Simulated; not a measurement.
Reactions of CH7ClO2Si2, SMILES `CO[Si](O)([SiH3])Cl`.

Calculated with an electronic-structure code (gas phase, PBE0-D4/def2-TZVP geometries, no zero-point term in ΔE). CCSD(T)/CBS adds triple-zeta CCSD(T) − MP2 to the extrapolated MP2 energy (def2 sets, frozen cores). This one scheme is used for every species. DFT in def2-TZVPP. For Ge, Mg outer-core shells are correlated without core-valence functions, which leaves a few kJ/mol of doubt a bond. Scalar relativity is left out up to krypton. One conformer a species, not always the lowest.

```json
{"reaction": "`CO[Si](O)([SiH3])Cl` + H–F → `O[Si](F)([SiH3])Cl` + CH₃OH", "CCSD(T)/CBS(def2) (eV)": "?"}
{"reaction": "`CO[Si](O)([SiH3])Cl` + `OBCO` → `OCBO[SiH3]` + `CO[SiH](O)Cl`", "CCSD(T)/CBS(def2) (eV)": "-0.84"}
{"reaction": "`CO[Si](O)([SiH3])Cl` + `O[SiH](O)[SiH3]` → `O[SiH]([SiH3])O[SiH3]` + `CO[SiH](O)Cl`", "CCSD(T)/CBS(def2) (eV)": "-1.11"}
{"reaction": "`CO[Si](O)([SiH3])Cl` + `C[O][GeH]([OH])[Cl]` → `C[O][GeH]([Cl])[O][SiH3]` + `CO[SiH](O)Cl`", "CCSD(T)/CBS(def2) (eV)": "-1.12"}
{"reaction": "`CO[Si](O)([SiH3])Cl` + `C=C=O` → `O=C=C[SiH3]` + `CO[SiH](O)Cl`", "CCSD(T)/CBS(def2) (eV)": "-0.38"}
{"reaction": "`CO[Si](O)([SiH3])Cl` + `C[O][Mg][OH]` → `C[O][Mg][O][SiH3]` + `CO[SiH](O)Cl`", "CCSD(T)/CBS(def2) (eV)": "-1.35"}
{"reaction": "`CO[Si](O)([SiH3])Cl` + `N[SiH2]F` → `F[SiH2]N[SiH3]` + `CO[SiH](O)Cl`", "CCSD(T)/CBS(def2) (eV)": "?"}
```

Q: Fill in the missing values. (An estimate is asked.)

A: the program gave: `CO[Si](O)([SiH3])Cl` + H–F → `O[Si](F)([SiH3])Cl` + CH₃OH: -0.34 eV; `CO[Si](O)([SiH3])Cl` + `N[SiH2]F` → `F[SiH2]N[SiH3]` + `CO[SiH](O)Cl`: -0.60 eV.

Largest T1 diagnostic: 0.016, for `C=C=O`.

Wall times of runs on species here (2 to 13 atoms): PBE0-D4/def2-TZVPP single point (17 runs), 0.15 to 10 s each on 2 to 4 threads, plus one NVIDIA H100 GPU for 2 of the runs; PBE0-D4/def2-TZVP vibrational analysis (13 runs), 1.2 s to 3.1 min each on 2 to 4 threads, plus one NVIDIA H100 GPU for 3 of the runs. They ran on various AMD EPYC, Arm Neoverse and Intel Xeon processors (where recorded). Some hosts and some GPUs were shared, and the program was a development build.
